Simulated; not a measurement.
Reactions of `ClC[SiH2][SnH3]`.

Program: an electronic-structure code. Geometries: PBE0-D4/def2-TZVP. ΔE: electronic, gas phase. CCSD(T)/CBS adds triple-zeta CCSD(T) − MP2 to the extrapolated MP2 energy (def2 sets, frozen cores). This one scheme is used for every species, atoms too. Functionals use def2-TZVPP. B3LYP here is the variant with VWN-RPA as its local correlation; programs differ in this. No spin–orbit coupling; open shells (•) take unrestricted orbitals. Spin–orbit coupling would lower the free atoms: a little for C, Cl, Si; strongly for Sn. def2 core potentials past Kr. For Br, Se, Sn outer-core shells are correlated without core-valence functions, so the limit isn't a true one: a few kJ/mol of doubt a bond, and 10 to 20 or more in all where bonds break to atoms. Scalar relativity is left out up to krypton. One conformer a species, not always the lowest.

```csv
reaction,B2PLYP (eV),B3LYP-D4 (eV)
`ClC[SiH2][SnH3]` + H₂O → `O[SiH2]CCl` + `[SnH4]`,-0.78,-0.71
`ClC[SiH2][SnH3]` → C• + Cl• + 7 H• + Si• + Sn•,32.21,32.70
`ClC[SiH2][SnH3]` + `O[SiH2][Si](O)(F)F` → `O[SiH2][SiH2][SnH3]` + `O[Si](F)(F)CCl`,-0.26,-0.25
`ClC[SiH2][SnH3]` → `[CH3][SnH]([SiH3])[Cl]`,-1.72,-1.68
`ClC[SiH2][SnH3]` + `Cl[SiH2]Br` → `ClC[SiH2]Br` + `Cl[SiH2][SnH3]`,0.04,0.04
`ClC[SiH2][SnH3]` + HCl → `Cl[SiH2][SnH3]` + `CCl`,-1.07,-1.03
`ClC[SiH2][SnH3]` + H₂S → `S[SiH2][SnH3]` + `CCl`,-0.69,-0.66
`ClC[SiH2][SnH3]` + NH₃ → `N[SiH2]CCl` + `[SnH4]`,-0.30,-0.25
`ClC[SiH2][SnH3]` + NH₃ → `N[SiH2][SnH3]` + `CCl`,-0.53,-0.48
`ClC[SiH2][SnH3]` + H₂Se → `ClC[SiH2][SeH]` + `[SnH4]`,-0.42,-0.37
```

Question: Give the CCSD(T)/CBS values in the same order. (An estimate is asked.)

Answer: the program gave: -0.62, 33.02, -0.29, -1.74, 0.05, -1.00, -0.65, -0.19, -0.45, -0.36 eV.

Largest T1 diagnostic: 0.013, for `[SnH4]`.

Wall times of runs on species here (2 to 12 atoms): PBE0-D4/def2-TZVPP single point (20 runs), 0.2 to 4.3 s each; B3LYP-D4/def2-TZVPP single point (20 runs), 0.25 to 7 s each; PBE0-D4/def2-TZVP relaxation (20 runs), 0.6 to 74 s each; CCSD(T)/def2-TZVPP single point (20 runs), 0.25 s to 4.9 min each; PBE0-D4/def2-TZVP vibrational analysis (17 runs), 0.8 s to 4.1 min each. They ran on 2 to 4 threads of various AMD EPYC, Arm Neoverse and Intel Xeon processors (where recorded). Some hosts were shared, and the program was a development build.
